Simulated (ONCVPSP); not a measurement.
**Scattering properties, ONCV potential for H (Z = 1)**

H, optimised norm-conserving Vanderbilt (ONCV), made with ONCVPSP 4.0.1 (PW91, scalar-relativistic). Core none, reference 1s1. Waves: 1s: rc 0.80 bohr, ncon 4, nbas 8, qcut 6.6 1/bohr, local; p scattering state at 0.21 Ha: rc 0.80 bohr, ncon 3, nbas 6, qcut 9.1 1/bohr, 2 projectors, debl 0.5 Ha. Local part: the s channel. Core correction: none.

The phase is arctan(r·R′/R) of the radial function R(r), unwrapped; energies in Ha, scanned from -2 to 5 Ha. A pole is an energy at which the radial function vanishes at the test radius. The pseudo phase is shifted by a multiple of π to meet the all-electron one at the reference energy, and phase errors are pseudo minus all-electron; the curves can meet again beyond the range given. Levels narrower than the energy grid can be missing from the lists of poles.

```tsv
channel	radius (bohr)	reference energy (Ha)	poles, all-electron	poles, pseudo	unbroken range about the reference energy with phases within 0.05 rad	phase error 1 Ha above the reference energy (rad)
s	0.81	-0.24	4.58	4.75	the whole range	+0.001
p	0.81	0.21	none	none	the whole range	-0.000
```

Phases in the p channel:

```csv
E (Ha),all-electron,pseudo
-1.98,0.873,0.873
-1.80,0.853,0.853
-1.62,0.832,0.832
-1.44,0.810,0.810
-1.26,0.786,0.786
-1.08,0.761,0.761
-0.90,0.735,0.735
-0.72,0.706,0.706
-0.54,0.676,0.676
-0.36,0.643,0.643
-0.18,0.609,0.609
0.00,0.572,0.572
0.18,0.532,0.532
0.36,0.490,0.490
0.54,0.445,0.445
0.72,0.397,0.397
0.90,0.346,0.346
1.08,0.293,0.293
1.26,0.236,0.236
1.44,0.177,0.177
1.62,0.115,0.115
1.80,0.051,0.051
1.98,-0.015,-0.015
2.16,-0.082,-0.082
2.34,-0.149,-0.149
2.52,-0.217,-0.217
2.70,-0.284,-0.284
2.88,-0.351,-0.351
3.06,-0.415,-0.415
3.24,-0.478,-0.478
3.42,-0.538,-0.538
3.60,-0.596,-0.596
3.78,-0.651,-0.651
3.96,-0.703,-0.703
4.14,-0.752,-0.752
4.32,-0.798,-0.798
4.50,-0.842,-0.842
4.68,-0.882,-0.882
4.86,-0.920,-0.920
```

Time and hardware: the ONCVPSP run behind this took 1.1 s on one thread (processor not recorded).
